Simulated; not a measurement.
Task: Species: neutral radon. Configuration: [Rn]. All-electron calculation, Dirac Kohn-Sham, BLYP, spin-unpolarised, spherical densities, point nucleus. Program: a radial shooting solver on a logarithmic mesh with Libxc functionals. Some entries of the table are withheld. Estimate them.

| orbital | occ. | eigenvalue (eV) | <r> (bohr) |
|---|---|---|---|
| 1s1/2 | 2 | -98463.87 | 0.01503 |
| 2s1/2 | 2 | -17911.57 | 0.06249 |
| 2p1/2 | 2 | (1) | 0.05102 |
| 2p3/2 | 4 | (2) | 0.06045 |
| 3s1/2 | 2 | -4391.405 | 0.1625 |
| 3p1/2 | 2 | (3) | 0.1532 |
| 3p3/2 | 4 | (4) | 0.1703 |
| 3d3/2 | 4 | -2961.159 | (5) |
| 3d5/2 | 6 | -2830.881 | (6) |
| 4s1/2 | 2 | -1046.177 | 0.3564 |
| 4p1/2 | 2 | -910.3708 | 0.3563 |
| 4p3/2 | 4 | -753.8593 | 0.3916 |
| 4d3/2 | 4 | -534.6300 | 0.3924 |
| 4d5/2 | 6 | -505.4907 | 0.4034 |
| 4f5/2 | 6 | -219.2923 | (7) |
| 4f7/2 | 8 | -212.2513 | (8) |
| 5s1/2 | 2 | -200.5431 | 0.7692 |
| 5p1/2 | 2 | -151.3695 | 0.8113 |
| 5p3/2 | 4 | -118.6041 | 0.8957 |
| 5d3/2 | 4 | -48.3536 | 1.058 |
| 5d5/2 | 6 | -43.9343 | 1.094 |
| 6s1/2 | 2 | -21.5846 | (9) |
| 6p1/2 | 2 | -10.1847 | 2.237 |
| 6p3/2 | 4 | -6.6207 | 2.611 |

Result: 
(1) 2p1/2 eigenvalue (eV): -17229.17
(2) 2p3/2 eigenvalue (eV): -14476.72
(3) 3p1/2 eigenvalue (eV): -4082.830
(4) 3p3/2 eigenvalue (eV): -3460.286
(5) 3d3/2 <r> (bohr): 0.1475
(6) 3d5/2 <r> (bohr): 0.1526
(7) 4f5/2 <r> (bohr): 0.4044
(8) 4f7/2 <r> (bohr): 0.4102
(9) 6s1/2 <r> (bohr): 1.866

Timing: the run behind this took 0.2 s on one thread (processor not recorded).
